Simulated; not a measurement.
`C[Se]B(F)F` and `FB(F)[CH2][SbH2]` differ in one atom or group.

PBE0-D4/def2-TZVP geometries, multiplicity 1. Each molecule was computed in one conformer, which needn't be the lowest.

Elements past krypton have def2 core potentials. Scalar relativity is left out up to krypton. Spin–orbit coupling is left out; it splits and shifts lone-pair levels of the heavy atoms by tenths of an eV.

```json
{"property": "HOMO energy (PBE/def2-TZVPP) / eV", "`C[Se]B(F)F`": "-6.13"}
{"property": "LUMO energy (PBE/def2-TZVPP) / eV", "`C[Se]B(F)F`": "-0.89"}
{"property": "HOMO–LUMO gap (ωB97M-V/def2-TZVPP) / eV", "`C[Se]B(F)F`": "11.16"}
{"property": "ideal-gas entropy at 298 K and 1 bar (rigid rotor, harmonic PBE0-D4/def2-TZVP) / J/(mol·K)", "`C[Se]B(F)F`": "346"}
{"property": "HOMO–LUMO gap (PBE/def2-TZVPP) / eV", "`C[Se]B(F)F`": "5.23"}
{"property": "HOMO energy (B3LYP/def2-TZVPP) / eV", "`C[Se]B(F)F`": "-7.06"}
```

**Question.** Give the same properties after the change, and the shifts. (An estimate is asked.)

**Answer.** The program gave:
```csv
property,`FB(F)[CH2][SbH2]`,shift
HOMO energy (PBE/def2-TZVPP) / eV,-6.47,-0.34
LUMO energy (PBE/def2-TZVPP) / eV,-1.65,-0.76
HOMO–LUMO gap (ωB97M-V/def2-TZVPP) / eV,10.34,-0.82
"ideal-gas entropy at 298 K and 1 bar (rigid rotor, harmonic PBE0-D4/def2-TZVP) / J/(mol·K)",362,16
HOMO–LUMO gap (PBE/def2-TZVPP) / eV,4.82,-0.41
HOMO energy (B3LYP/def2-TZVPP) / eV,-7.33,-0.27
```

With PBE0 the HOMO falls by 0.21 eV and the LUMO falls by 0.88 eV, so the gap narrows by about 0.67 eV. PBE moves the HOMO by -0.34 eV and ωB97M-V by -0.13 eV. The zero-point energy changes by 7.7 kJ/mol with +3 modes. Modes under 60 cm⁻¹, often nearly free rotors, make the harmonic entropy too high.

B3LYP here is the variant with VWN-RPA as its local correlation; programs differ in this.

Positive LUMOs are unbound, so they and the gaps depend on the basis.

Wall-clock times of runs on species here (8 to 9 atoms): PBE0-D4/def2-TZVPP single point (2 runs), 2.3 s each; B97M-V/def2-TZVPP single point (2 runs), 7 to 7.5 s each; wB97M-V/def2-TZVPP single point (2 runs), 9 to 9.5 s each; PBE0-D4/def2-TZVP relaxation (2 runs), 24 to 42 s each; PBE0-D4/def2-TZVP vibrational analysis (2 runs), 1.8 to 2 min each. They ran on 4 threads of Arm Neoverse V1 (where recorded). Some hosts were shared, and the program was a development build.
